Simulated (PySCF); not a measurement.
Screening by computed properties: pick the candidate that meets the target.

All species are isolated and taken at one optimised geometry, non-relativistic unless stated; the electronic structure was computed with PySCF and density fitting.

The conformers computed, where there is a choice (atom-mapped SMILES and torsion angles):
- `[CH2:1]=[C:2]([O:3][CH2:4][F:5])[C:6]([F:7])=[C:8]([F:9])[F:10]`: C1–C2–O3–C4 0°, C2–O3–C4–F5 180°, C1–C2–C6–F7 0°
- `[CH2:1]=[CH:2][C@@H:3]([F:4])[C:5](=[O:6])[NH:7][CH3:8]`: C1–C2–C3–F4 -8°, C2–C3–C5–O6 76°, C3–C5–N7–C8 180°
- `[CH3:1][O:2][C@@H:3]([F:4])[C:5]([NH2:6])=[O:7]`: C1–O2–C3–F4 72°, O2–C3–C5–N6 -61°, H–N6–C5–C3 179°, H–N6–C5–C3 2°
- `[CH2:1]=[CH:2][C:3]#[C:4]/[CH:5]=[CH:6]/[CH:7]=[CH2:8]`: C5–C6–C7–C8 180°
- `[H]/[N:8]=[C:7]1\[C@H:3]([O:2][CH3:1])[CH2:4][C@@H:5]1[F:6]`: C1–O2–C3–C4 -77°

The conformers of `C[C@H]1CCS(=O)(=O)O1` aren't listed.

Task: Wanted: HOMO energy below -7.6 eV (PBE0/def2-SVPD) and smallest rotational constant below 1.5 GHz (GFN2-xTB), at GFN2-xTB geometries. Which candidate meets both?
A. `CNC([C@H](F)C=C)=O`
B. `C(#CC#N)C(Cl)(F)F`
C. `CO[C@@H](F)C(N)=O`
D. `FC(C(OCF)=C)=C(F)F`

Result: B. Computed values:
```
           species  HOMO energy  smallest rotational constant
 C(#CC#N)C(Cl)(F)F     -9.45 eV                     0.744 GHz
 CO[C@@H](F)C(N)=O     -7.77 eV                     1.679 GHz
CNC([C@H](F)C=C)=O     -7.46 eV                     1.227 GHz
FC(C(OCF)=C)=C(F)F     -7.13 eV                     0.600 GHz
```

Task: Wanted: lowest singlet excitation between 4.4 eV and 5.7 eV (TDDFT PBE0/def2-SVPD) and dipole moment below 3 D (PBE0/def2-SVPD), at GFN2-xTB geometries. Which candidate meets both?
A. `C=C(OCF)C(F)=C(F)F`
B. `[H]/N=C1/[C@@H](F)C[C@H]1OC`
C. `C=CC#C/C=C/C=C`
D. `N#CC#CC(F)(F)Cl`
E. `O=C([C@@H](OC)F)N`

Result: D. Computed values:
```
                    species  lowest singlet excitation  dipole moment
             C=CC#C/C=C/C=C                    4.09 eV         0.20 D
[H]/N=C1/[C@@H](F)C[C@H]1OC                    4.68 eV         4.41 D
            N#CC#CC(F)(F)Cl                    4.96 eV         1.55 D
          O=C([C@@H](OC)F)N                    5.57 eV         3.32 D
         C=C(OCF)C(F)=C(F)F                    5.85 eV         2.54 D
```

Task: Wanted: static isotropic polarisability between 60 au and 72 au (PBE0/def2-SVPD) and electronic spatial extent ⟨r²⟩ about the centre of nuclear charge below 1800 bohr² (PBE0/def2-SVPD), at GFN2-xTB geometries. Which candidate meets both?
A. `C=C/C=C/C#CC=C`
B. `FC(=C(F)F)C(=C)OCF`
C. `O([C@H](C(N)=O)F)C`
D. `[H]/N=C1/[C@H](C[C@H]1OC)F`

Result: D. Computed values:
```csv
species,static isotropic polarisability,electronic spatial extent ⟨r²⟩ about the centre of nuclear charge
O([C@H](C(N)=O)F)C,54.9 au,782 bohr²
[H]/N=C1/[C@H](C[C@H]1OC)F,70.8 au,1047 bohr²
FC(=C(F)F)C(=C)OCF,72.4 au,1644 bohr²
C=C/C=C/C#CC=C,131.4 au,1888 bohr²
```

Task: Wanted: lowest triplet excitation (Tamm–Dancoff) between 4.2 eV and 4.7 eV (TDA PBE0/def2-SVPD) and HOMO–LUMO gap above 6.3 eV (PBE0/def2-SVPD), at GFN2-xTB geometries. Which candidate meets both?
A. `O=C([C@H](F)OC)N`
B. `C(F)OC(=C)C(=C(F)F)F`
C. `C=C[C@@H](F)C(=O)NC`
D. `C=CC#C/C=C/C=C`
E. `[H]/N=C1/[C@@H](F)C[C@H]1OC`
F. `C1S(=O)(=O)O[C@@H](C)C1`

Result: C. Computed values:
```
                    species  lowest triplet excitation (Tamm–Dancoff)  HOMO–LUMO gap
             C=CC#C/C=C/C=C                                   2.22 eV        4.27 eV
       C(F)OC(=C)C(=C(F)F)F                                   3.35 eV        6.03 eV
[H]/N=C1/[C@@H](F)C[C@H]1OC                                   3.92 eV        6.55 eV
        C=C[C@@H](F)C(=O)NC                                   4.40 eV        7.18 eV
           O=C([C@H](F)OC)N                                   5.02 eV        7.80 eV
    C1S(=O)(=O)O[C@@H](C)C1                                   7.43 eV        8.72 eV
```

Run times: 7 timed runs behind this (TDDFT PBE0/def2-SVPD; inputs of 8 to 16 atoms) needed 11 to 70 s of wall time each (median 41 s), on one thread of various AMD EPYC, Arm Neoverse and Intel Xeon processors. The hosts were shared, so the times are rough.
